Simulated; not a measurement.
`OBC[SiH3]` + `CCO` → `CCOBO` + `C[SiH3]`  (ligand exchange at a B–C bond)

Isolated molecules relaxed with PBE0-D4/def2-TZVP; ΔE leaves out vibrations. CCSD(T)/CBS is the MP2 limit (def2-TZVPP, def2-QZVPP) plus CCSD(T) − MP2 in def2-TZVPP, frozen cores. This one scheme is used for every species. Functionals use def2-TZVPP. Each species was taken in one conformer, which may not be the lowest.

`OBC[SiH3]`:

Cartesian coordinates in Å:
```
O -1.180 -1.819 -0.404
B -1.181 -0.477 -0.203
C 0.007 0.365 -0.740
Si 1.278 0.671 0.611
H -1.935 -2.260 -0.009
H -2.084 0.024 0.419
H -0.324 1.355 -1.069
H 0.526 -0.135 -1.565
H 2.381 1.531 0.103
H 0.652 1.357 1.774
H 1.860 -0.612 1.085
```

`CCO`:

```xyz
9

C    -0.303   -0.853   -0.124
C     0.417    0.474   -0.238
O    -0.250    1.520    0.437
H     0.215   -1.626   -0.697
H    -1.325   -0.769   -0.498
H    -0.347   -1.188    0.917
H     0.470    0.787   -1.283
H     1.451    0.375    0.122
H    -0.328    1.279    1.363
```

`CCOBO`:

Z-matrix (Å, degrees):
```
C
C 1 1.509
H 1 1.092 2 110.8
H 1 1.093 2 110.3 3 119.9
H 1 1.092 2 110.6 3 -120.2
O 2 1.418 1 110.6 3 63.1
H 2 1.095 1 110.7 3 -58.9
H 2 1.094 1 110.5 3 -178.3
B 6 1.356 2 121.7 1 -111.7
O 9 1.356 6 119.7 2 178.9
H 9 1.199 6 121.9 2 -1.2
H 10 0.962 9 112.0 6 -0.1
```

`C[SiH3]`:

Z-matrix (Å, degrees):
```
C
Si 1 1.871
H 1 1.092 2 110.8
H 1 1.092 2 110.8 3 -120.0
H 1 1.092 2 110.8 3 120.0
H 2 1.488 1 110.7 3 -179.9
H 2 1.488 1 110.7 3 -59.9
H 2 1.488 1 110.7 3 60.1
```

CCSD(T)/CBS gives -124.8 kJ/mol.

(1) Another level gave -120.5 kJ/mol. Which?
A. B2PLYP/def2-TZVPP
B. PBE-D4/def2-TZVPP
C. ωB97M-V/def2-TZVPP
D. HF/def2-TZVPP

Largest T1 diagnostic among the species: 0.012.

Results:

(1) B. PBE-D4 -120.5, ωB97M-V -126.2, B2PLYP -131.0, HF/def2-TZVPP -138.6 kJ/mol.

In def2-TZVPP, CCSD(T) changes the Hartree–Fock value by +12.1 kJ/mol (the triples alone add +0.9 kJ/mol) and MP2 changes it by +12.4 kJ/mol.

CCSD(T)/CBS has its own doubt, a few kJ/mol and more with outer-core shells, so smaller differences from it don't rank the levels.

Wall times of runs on species here (8 to 12 atoms): PBE0-D4/def2-TZVPP single point (4 runs), 0.7 to 3.9 s each; PBE-D4/def2-TZVPP single point (4 runs), 0.75 to 3.7 s each; wB97M-V/def2-TZVPP single point (4 runs), 2.7 to 15 s each; PBE0-D4/def2-TZVP relaxation (4 runs), 2.9 s to 2.3 min each; PBE0-D4/def2-TZVP vibrational analysis (3 runs), 18 s to 3.4 min each; CCSD(T)/def2-TZVPP single point (4 runs), 3.9 s to 3.9 min each. They ran on 2 to 4 threads of various Arm Neoverse and Intel Xeon processors (where recorded). Some hosts were shared, so the times are rough. The program was a development build.
